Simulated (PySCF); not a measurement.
NICS in isomers of C6H5N3.

NICS = −σ at a ghost point: NICS(0) at the centroid of the ring atoms, NICS(1) 1 Å to either side along the normal of their mean plane, zz for the tensor component along that normal. Level: GIAO PBE0/pcSseg-1 (PySCF, non-relativistic, gas phase) on the GFN2-xTB geometries, one conformer each. Atom numbers follow the mapped SMILES.

Task: Order these rings by mean NICS(1)zz, lowest (most negative) first (ppm).
A. ring N3–C4–C5–C6–N9 in `[CH2:1]=[CH:2][n:3]1[cH:4][cH:5][c:6]([C:7]#[N:8])[n:9]1`
B. ring C3–N4–N5–C6–N7–C8 in `[CH:1]#[C:2][c:3]1[n:4][n:5][cH:6][n:7][c:8]1[CH3:9]`
C. ring N4–N5–N6–C7–C8 in `[cH:1]1[cH:2][cH:3][n:4]2[n:5][n:6][cH:7][c:8]2[cH:9]1`
D. ring C2–C3–N4–N5–C6–C7 in `[CH3:1][c:2]1[cH:3][n:4][n:5][cH:6][c:7]1[C:8]#[N:9]`

Result: C (-41.6), A (-28.1), D (-26.6), B (-25.2).

| SMILES | ring | NICS(0) | NICS(1) | NICS(1)zz | HOMA | rms pucker (Å) | ring atoms with four or more neighbours |
| --- | --- | --- | --- | --- | --- | --- | --- |
| c1ccn2nncc2c1 | 5-membered ring with 3 N; formal bonds all aromatic | -16.0 | -15.9 | -41.6 | 0.93 | 0.00 | 0 |
| C=Cn1ccc(C#N)n1 | 5-membered ring with 2 N; formal bonds all aromatic | -12.8 | -11.5 | -28.1 | 0.92 | 0.00 | 0 |
| Cc1cnncc1C#N | 6-membered ring with 2 N; formal bonds all aromatic | -5.8 | -11.2 | -26.6 | 0.96 | 0.00 | 0 |
| C#Cc1nncnc1C | 6-membered ring with 3 N; formal bonds all aromatic | -3.9 | -10.7 | -25.2 | 0.95 | 0.00 | 0 |

NICS(0) gives the same order. The isotropic NICS(1) gives the same order. HOMA uses Krygowski's 1993 parameters. NICS(1) and NICS(1)zz are means over the two faces.

Time and hardware: 4 timed runs behind this (PBE0/pcSseg-1 NMR shielding; inputs of 14 atoms) needed 24 to 41 s of wall time each, on one thread of Arm Neoverse V1 (where recorded). Some machines were shared, so the times are rough.
